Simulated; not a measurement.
The numbers below are computed, except where a source is named.
All-electron atom: the curium ion Cm70+ in [Ar] 3d8.

Level of theory: Dirac Kohn-Sham, exchange-only PBE, spin-unpolarised, spherical densities, finite nucleus; open shells fill j = l - 1/2 first; Fermi nuclear charge, rms radius 5.8153 fm (a radial shooting solver on a logarithmic mesh with Libxc functionals).

Energy parts (eV):
part                   energy
total              -719072.40
kinetic             927329.46
electron-nucleus  -1732833.33
Hartree              95237.05
exchange             -8805.58

Orbitals (lengths in bohr, moments of r in powers of bohr; r(90%) holds 90 % of the orbital's charge):
orbital  occ.  eigenvalue (eV)  r(90%)      <r^2>  <1/r>
1s1/2       2        -133417.0  0.0238  0.0002318  132.4
2s1/2       2        -29297.96  0.0837   0.003366  33.94
2p1/2       2        -28527.68  0.0721   0.002290  33.93
2p3/2       4        -23751.13  0.0862   0.003430  24.04
3s1/2       2        -10805.55   0.198    0.02076  12.67
3p1/2       2        -10471.03   0.189    0.01842  12.59
3p3/2       4        -9281.585   0.213    0.02365  9.951
3d3/2       4        -8785.516   0.188    0.01736  9.816
3d5/2       4        -8542.693   0.195    0.01872  9.308

The highest occupied level is 3d5/2 at -8542.7 eV. For comparison, the ionisation energy in NIST's Atomic Spectra Database is 8620 eV (theoretical). In exact Kohn-Sham theory the highest level is minus the ionisation energy, but local and semilocal functionals leave it too shallow, through self-interaction and a potential that decays too fast; potentials with the right tail come closer. The electron density at the nucleus is 8.581e+06 e/bohr^3. The density falls to 0.001 e/bohr^3 at r = 0.48 bohr. Summed over all electrons, <r^2> = 0.3428 bohr^2, which gives a Langevin (diamagnetic) susceptibility term of -0.271 x 10^-6 cm^3/mol.

Beside tabulated values, note that spin-unpolarised runs miss the spin-polarisation part of the exchange energy of open shells.

Cost: the run behind this needed 0.06 s (wall time) on one thread (processor not recorded).
